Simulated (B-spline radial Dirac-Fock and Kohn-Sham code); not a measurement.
# Magnetic form factor of the 5f shell of Cm⁹⁺

System: curium as Cm⁹⁺, [Xe] 4f14 5d10 5f5 6s2 6p2.

Input of the calculation (task.json; shells as n, l, electrons):

```json
{"items": [{
  "Z": 96,
  "q": 9,
  "cfg": [[1, 0, 2], [2, 0, 2], [2, 1, 6], [3, 0, 2], [3, 1, 6], [3, 2, 10], [4, 0, 2], [4, 1, 6], [4, 2, 10], [4, 3, 14], [5, 0, 2], [5, 1, 6], [5, 2, 10], [5, 3, 5], [6, 0, 2], [6, 1, 2]],
  "A": 247,
  "rrms": 5.8153,
  "do": ["scatter"],
  "s": [0.0, 0.05, 0.1, 0.15, 0.2, 0.25, 0.3, 0.35, 0.4, 0.45, 0.5, 0.6, 0.7, 0.8, 0.9, 1.0, 1.1, 1.2, 1.4, 1.6, 1.8, 2.0, 2.5, 3.0, 3.5, 4.0, 5.0, 6.0],
  "pz": [0, 0.1, 0.2, 0.3, 0.4, 0.5, 0.6, 0.8, 1.0, 1.2, 1.4, 1.6, 1.8, 2.0, 2.5, 3.0, 4.0, 5.0, 7.0, 10.0, 15.0, 20.0, 30.0, 40.0, 60.0, 100.0],
  "hv_scatter": [2000, 8047.8, 10000, 17479.3, 20000, 50000, 200000, 1000000]
}]}
```

Launch: `python xray_run.py task.json out`

Model: Dirac-Fock orbitals of the configuration average with a finite nucleus. Program: a radial B-spline solver. ⟨j_K⟩ is the integral of the 5f radial density with the spherical Bessel function j_K(4πsr), s = sin θ/λ.

```csv
s (Å⁻¹),⟨j0⟩,⟨j2⟩,⟨j4⟩,⟨j6⟩
0,1.0000,0.0000,0.0000,0.0000
0.05,0.9777,0.0089,0.0000,0.0000
0.1,0.9136,0.0339,0.0005,0.0000
0.15,0.8156,0.0707,0.0022,0.0000
0.2,0.6951,0.1130,0.0064,0.0002
0.25,0.5645,0.1544,0.0137,0.0008
0.3,0.4354,0.1894,0.0244,0.0020
0.35,0.3168,0.2143,0.0381,0.0042
0.4,0.2148,0.2275,0.0537,0.0076
0.45,0.1323,0.2290,0.0699,0.0124
0.5,0.0695,0.2205,0.0851,0.0185
0.6,-0.0040,0.1825,0.1086,0.0335
0.7,-0.0274,0.1326,0.1189,0.0494
0.8,-0.0233,0.0850,0.1164,0.0627
0.9,-0.0084,0.0470,0.1044,0.0715
1,0.0076,0.0205,0.0871,0.0749
1.1,0.0203,0.0045,0.0683,0.0737
1.2,0.0282,-0.0034,0.0504,0.0687
1.4,0.0315,-0.0044,0.0223,0.0526
1.6,0.0251,0.0025,0.0061,0.0350
```

Radial moments of the shell: ⟨r²⟩ = 1.224, ⟨r⁴⟩ = 2.424, ⟨r⁶⟩ = 7.171 in powers of bohr.
